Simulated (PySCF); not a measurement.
mer-W(CS)3(CO)3, C₆O₃S₃W (singlet state).
Bonds: W1–C2, W1–C4, W1–C6, W1–C8, W1–C10, W1–C12, C2–S3, C4–S5, C6–S7, C8–O9, C10–O11, C12–O13.

Level of theory: PBE0-D3(BJ)/def2-SVP geometry optimisation, gas phase, def2 core potentials past Kr (PySCF).

Problem. Give the optimised bond lengths and angles.

Solution. 
```json
{"bond": "W1–C2, W1–C4", "length (Å)": "2.053"}
{"bond": "W1–C6", "length (Å)": "2.026"}
{"bond": "W1–C8", "length (Å)": "2.114"}
{"bond": "W1–C10, W1–C12", "length (Å)": "2.082"}
{"bond": "C2–S3, C4–S5", "length (Å)": "1.547"}
{"bond": "C6–S7", "length (Å)": "1.547"}
{"bond": "C8–O9", "length (Å)": "1.140"}
{"bond": "C10–O11, C12–O13", "length (Å)": "1.140"}
```

Bonds in one row agree within 0.01 Å and their mean is given. A selection of angles:
```json
{"angle": "C2–W1–C4", "degrees": "179.9"}
{"angle": "C2–W1–C6", "degrees": "90.0"}
{"angle": "C2–W1–C8", "degrees": "89.9"}
{"angle": "C2–W1–C10", "degrees": "90.0"}
{"angle": "C6–W1–C8", "degrees": "179.9"}
{"angle": "C6–W1–C10", "degrees": "89.2"}
{"angle": "C8–W1–C10", "degrees": "90.9"}
{"angle": "C10–W1–C12", "degrees": "178.1"}
{"angle": "W1–C2–S3", "degrees": "179.4"}
{"angle": "W1–C6–S7", "degrees": "179.8"}
{"angle": "W1–C8–O9", "degrees": "179.9"}
{"angle": "W1–C10–O11", "degrees": "178.9"}
```

All 3 C–O bonds measure 1.140 Å. All 3 C–S bonds measure 1.547 Å. W1 (tungsten bonded to 6 C) is octahedral (the three widest angles are 179.9°, 179.9° and 178.1°, the others run from 89.0° to 91.0°). The C–W distances run from 2.026 Å (W1–C6) to 2.114 Å (W1–C8), a spread of 0.088 Å.

Point group: C2v (every atom within 0.08 Å of its image). Not checked by PBE0-D3(BJ)/def2-SVP frequencies.

The run took 7.2 min wall on one thread of an Arm Neoverse V1, no GPU, shared host with 32 logical CPUs at a one-minute load of 23, and the process peaked at 1.2 GiB of memory. This is the geometry optimisation.
